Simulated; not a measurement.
Ideal-gas functions of `[Cl][SnH]([Cl])[SeH]` at 298.15 K and 1 bar, from a frequency run at PBE0-D4/def2-TZVP.

Molar mass 270.59 g/mol, point group C1 (symmetry number 1), electronic degeneracy 1, moments of inertia 297.368, 531.303, 728.905 u Å². Harmonic wavenumbers (cm⁻¹, unscaled): 65, 85, 110, 124, 253, 373, 383, 538, 567, 642, 1968, 2434.

Use S(trans) = R[1.5 ln M + 2.5 ln T − 1.1517]; rotational temperatures θ = 24.2544 K / I; S(rot) = R[ln(√π/σ · √(T³/θAθBθC)) + 1.5]; for each mode x = 1.438777 ν̃/T, S = R[x/(eˣ − 1) − ln(1 − e⁻ˣ)] and H = RT x/(eˣ − 1); 1 cm⁻¹ = 0.0119627 kJ/mol; R = 8.31446 J/(mol·K).

Question: By hand: the entropy, in J/(mol·K).

Answer: Translation 178.7. Rotation: θ = 0.0816, 0.0457, 0.0333 K, giving 125.7. Vibration, mode by mode: 17.99, 15.78, 13.68, 12.71, 7.15, 4.47, 4.30, 2.38, 2.13, 1.60, 0.01, 0.00, in all 82.2. Electronic 0.0. Sum 386.6 J/(mol·K).

Question: By hand: H − E and G − E in kJ/mol, counted from the electronic energy.

Answer: Zero-point energy ½ × 7542 × 0.0119627 = 45.1; thermal vibration 12.2; translation, rotation and pV give 4 RT = 9.9. H − E = 67.2 kJ/mol, and G − E = 67.2 − 298.15 × 386.6/1000 = -48.1 kJ/mol.

Vibration gives 21 % of the entropy, 60.2 J/(mol·K) of it from the modes under 150 cm⁻¹: soft modes count most, and the harmonic formula is weakest for them. The sum counts one conformer and one mirror image; others add a mixing term.

Wall times of runs on this molecule (6 atoms): PBE0-D4/def2-TZVP relaxation, 55 s; PBE0-D4/def2-TZVP vibrational analysis, 88 s. They ran on 4 threads (processor not recorded). The program was a development build.
